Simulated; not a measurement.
Reactions of CH₄FInSe, SMILES `[CH3][In]([F])[SeH]`.

Gas-phase electronic energies from the program, PBE0-D4/def2-TZVP geometries. CCSD(T)/CBS is the MP2 limit (def2-TZVPP, def2-QZVPP) plus CCSD(T) − MP2 in def2-TZVPP, frozen cores. This one scheme is used for every species. def2 core potentials past Kr. For In, Se outer-core shells are correlated without core-valence functions, which leaves a few kJ/mol of doubt a bond. Scalar relativity is left out up to krypton. Each species was taken in one conformer, which may not be the lowest.

Question: Order these by ΔE at CCSD(T)/CBS, lowest first. (An estimate is asked.)
A. `[CH3][In]([F])[SeH]` + HCl → `[CH3][In]([F])[Cl]` + H₂Se
B. `[CH3][In]([F])[SeH]` + SiH₄ → `[CH3][In]([F])[SiH3]` + H₂Se
C. `[CH3][In]([F])[SeH]` + HCl → `[CH3][In]([Cl])[SeH]` + H–F

Answer: C (-0.60 eV), A (-0.02 eV), B (+0.87 eV).

Largest T1 diagnostic: 0.014, for `[CH3][In]([F])[SiH3]`.

Wall-clock times of runs on species here: PBE0-D4/def2-TZVP vibrational analysis (8 runs), 1.2 s to 2.4 min each. They ran on 2 to 4 threads of AMD EPYC 7R13 or Arm Neoverse V1 (where recorded). Some shared hosts; development build.
